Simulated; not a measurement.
Molecule: SF3, charge 1, multiplicity 1. 
Coordinates optimised at B3LYP-D3(BJ)/def2-TZVP:
SMILES: F[S+](F)F
```xyz
4

F      1.3522     0.0269    -0.1577
S     -0.0351    -0.0352     0.4446
F     -0.6573     1.1709    -0.2259
F     -0.6325    -1.1352    -0.4067
```
Charge +1, spin multiplicity 1.

Wanted: vertical electron affinity (to the doublet state of charge +0; a negative value means that the extra electron is unbound and the number depends on the basis; each state is the SCF solution reached for its spin; for the doublet the Hartree-Fock reference is unstable and T1 is 0.017), in eV. Frozen core in correlated methods unless marked; unrestricted references for open shells; no spin-orbit coupling. Non-relativistic. CBS(X,Y): correlation extrapolated as X^-3; Hartree-Fock from the larger set.

```json
[
 {"level": "HF/aug-cc-pV(T+d)Z", "program": "unnamed code", "vertical electron affinity (eV)": "5.91"},
 {"level": "BHLYP/def2-TZVPD", "program": "unnamed code", "vertical electron affinity (eV)": "6.45"},
 {"level": "CAM-B3LYP/def2-TZVPD", "program": "unnamed code", "vertical electron affinity (eV)": "6.50"},
 {"level": "wB97X/def2-TZVPD", "program": "unnamed code", "vertical electron affinity (eV)": "6.30"},
 {"level": "RI-MP2/CBS(aug-cc-pV(T+d)Z,aug-cc-pV(Q+d)Z)", "program": "unnamed code", "vertical electron affinity (eV)": "6.22"},
 {"level": "CCSD/aug-cc-pV(D+d)Z", "program": "unnamed code", "vertical electron affinity (eV)": "6.08"}
]
```
